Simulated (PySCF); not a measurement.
(Me2Al-mu-NH2)2, C₄H₁₆Al₂N₂.
Structure used (PBE0-D3(BJ)/def2-SVP), in Å, numbered top down from 1:
```xyz
24
C4H16Al2N2 angstrom
Al     1.334   -0.339   -0.338
C      2.741    0.953    0.135
C      1.666   -2.056   -1.238
N      0.141   -0.613    1.211
Al    -1.350    0.335    0.332
C     -2.772   -0.943   -0.129
C     -1.657    2.058    1.231
N     -0.160    0.599   -1.221
H      3.476    0.522    0.836
H      3.312    1.285   -0.749
H      2.335    1.861    0.614
H      2.172   -1.924   -2.210
H      2.312   -2.719   -0.637
H      0.733   -2.614   -1.437
H     -0.048   -1.591    1.431
H      0.469   -0.182    2.075
H     -2.379   -1.849   -0.624
H     -3.518   -0.502   -0.813
H     -3.328   -1.281    0.763
H     -2.316    2.720    0.642
H     -2.142    1.931    2.214
H     -0.719    2.614    1.406
H      0.026    1.575   -1.450
H     -0.487    0.159   -2.082
```

The closed-shell ground state was solved at several levels (PySCF, density fitting, gas phase, non-relativistic).

```tsv
level	basis functions	total energy (Eh)	HOMO (eV)	LUMO (eV)	gap (eV)	dipole (D)
B3LYP/def2-SVPD	296	-756.3342	-7.12	-0.52	6.60	0.03
PBE0/pcSseg-1 (pcSseg-2 on Al)	268	-756.0521	-7.31	0.50	7.81	0.03
PBE/pcSseg-1 (pcSseg-2 on Al)	268	-755.9607	-6.01	-0.31	5.70	0.03
```

Q: Estimate the row for B3LYP/pcSseg-1 (pcSseg-2 on Al), a basis of 268 functions; the other rows only guide the guess.

A: Total energy -756.6738 Eh, HOMO -7.08 eV, LUMO 0.17 eV, gap 7.25 eV, dipole 0.03 D.

Q: Over all these levels, which gives the widest orbital gap and which the narrowest?

A: PBE0/pcSseg-1 (pcSseg-2 on Al) (global hybrid, 25 % exact exchange) has the widest, 7.81 eV, and PBE/pcSseg-1 (pcSseg-2 on Al) (GGA) the narrowest, 5.70 eV. The two share the basis. From the narrowest to the widest the HOMO moves by -1.30 eV and the LUMO by +0.81 eV.

Q: In the pcSseg-1 (pcSseg-2 on Al) basis, how does the gap go with the fixed share of exact exchange?

A: PBE (0 %) 5.70 eV; B3LYP (20 %) 7.25 eV; PBE0 (25 %) 7.81 eV. Each rise in the share widens the gap here.

Q: How far do the dipole and the HOMO energy spread over the levels?

A: The dipole runs from 0.03 to 0.03 D (mean 0.03 D) and the HOMO from -7.31 to -6.01 eV.

One conformer stands for the species.

Wall times with 24 atoms in the input: B3LYP/pcSseg-1 Al:pcSseg-2 NMR shielding, 27 s; PBE/pcSseg-1 Al:pcSseg-2 NMR shielding, 35 s; PBE0/pcSseg-1 Al:pcSseg-2 NMR shielding, 37 s; TDDFT B3LYP/def2-SVPD, 47 s. They ran on 2 threads of AMD EPYC 9R45. The times give a sense of scale, and aren't a controlled comparison. The hosts were shared with other jobs, which can slow a run.
